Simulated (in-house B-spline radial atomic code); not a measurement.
A run on Ga- that did not converge. Method: scalar-relativistic (X2C) r2SCAN0, spin-polarised, spherical fractional occupations, exact exchange averaged over the configuration, Fermi nucleus of rms radius 3.9973 fm; computed with an all-electron radial atomic-structure program (B-spline basis).

Command:
```bash
python run_scf.py task.json out
```
Settings (nuclear radius in fm, mass in u):
```
Z                31
configuration    [Ar] 3d10 4s2 4p2
hamiltonian      x2c
method           r2scan0
spin_polarised   True
nucleus          fermi
rms_radius       3.9973
atomic_mass      68.92557
speed_of_light   137.035999084
exact_exchange   averaged over the configuration
```

First and last ten iterations of the last attempt (damped for 15 steps, keeping 80 % of the old Fock matrix, then DIIS):
```
 iter        energy (Eh)    residual
    1       -1943.600832    5.79e-02
    2       -1917.349245    3.45e-01
    3       -1941.507073    1.68e-01
    4       -1942.098228    9.55e-02
    5       -1943.408348    7.25e-02
    6       -1943.616133    5.23e-02
    7       -1943.710650    3.73e-02
    8       -1943.759896    2.61e-02
    9       -1943.788946    1.94e-02
   10       -1943.807289    1.43e-02
  111       -1943.627458    1.96e-02
  112       -1943.603746    2.15e-02
  113       -1943.466315    2.25e-02
  114       -1943.471233    2.26e-02
  115       -1943.418207    2.92e-02
  116       -1943.415215    2.92e-02
  117       -1943.293232    3.64e-02
  118       -1943.285479    3.71e-02
  119       -1866.528878    6.62e-01
  120       -1917.281757    3.54e-01
 not converged after 120 iterations
```

The smallest residual met was 2.7e-03; the threshold is about 3e-07. No energy from this run should be used. Time taken, with all properties: 5.5 s on 1 thread of Intel(R) Xeon(R) 6975P-C, on a shared host.
